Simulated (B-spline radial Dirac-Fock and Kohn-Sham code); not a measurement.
Model: relativistic Hartree-Fock (Dirac-Fock) wave functions, averaged over the configuration. Program: an atomic code on a B-spline grid.

Q: This computed X-ray form factor belongs to an atom or ion in its tabulated ground configuration. Which?

```
sin θ/λ (Å⁻¹)      f₀
         0.35  17.175
          0.4  16.238
         0.45  15.284
          0.6  12.539
          0.8   9.650
          1.2   6.702
            2   4.351
          2.5   3.170
            5   1.175
```

A: Ga¹⁰⁺, with 21 electrons in [Ar] 3d3. f₀ tends to the number of electrons as s goes to zero, which the first rows give only roughly, and the rate of fall reflects the nuclear charge, 31.

Q: This computed X-ray form factor belongs to an atom or ion in its tabulated ground configuration. Which?

```tsv
sin θ/λ (Å⁻¹)	f₀
0.06	30.859
0.07	30.809
0.27	28.412
0.42	25.497
0.52	23.402
1.56	8.674
1.94	6.656
3.02	4.436
3.77	3.366
```

A: Pd¹⁵⁺, with 31 electrons in [Ar] 3d10 4s2 4p1. f₀ tends to the number of electrons as s goes to zero, which the first rows give only roughly, and the rate of fall reflects the nuclear charge, 46.

Q: This computed X-ray form factor belongs to an atom or ion in its tabulated ground configuration. Which?

```csv
sin θ/λ (Å⁻¹),f₀
0.12,27.750
0.21,25.572
0.38,20.496
0.46,18.157
0.57,15.248
0.84,10.144
1.24,6.858
1.85,4.988
2.25,4.018
```

A: As⁴⁺, with 29 electrons in [Ar] 3d10 4s1. f₀ tends to the number of electrons as s goes to zero, which the first rows give only roughly, and the rate of fall reflects the nuclear charge, 33.

Q: This computed X-ray form factor belongs to an atom or ion in its tabulated ground configuration. Which?

| sin θ/λ (Å⁻¹) | f₀ |
| --- | --- |
| 0.2 | 18.929 |
| 0.25 | 18.889 |
| 0.35 | 18.782 |
| 0.5 | 18.560 |
| 1.2 | 16.672 |
| 3 | 9.878 |
| 3.5 | 8.501 |
| 5 | 6.119 |
| 6 | 5.294 |

A: Th⁷¹⁺, with 19 electrons in [Ar] 3d1. f₀ tends to the number of electrons as s goes to zero, which the first rows give only roughly, and the rate of fall reflects the nuclear charge, 90.

Q: This computed X-ray form factor belongs to an atom or ion in its tabulated ground configuration. Which?

```tsv
sin θ/λ (Å⁻¹)	f₀
0.05	60.769
0.06	60.667
0.08	60.411
0.12	59.690
0.34	51.864
0.52	43.274
0.98	25.979
1.21	21.142
2.82	9.455
```

A: W¹³⁺, with 61 electrons in [Kr] 4d10 4f13 5s2. f₀ tends to the number of electrons as s goes to zero, which the first rows give only roughly, and the rate of fall reflects the nuclear charge, 74.
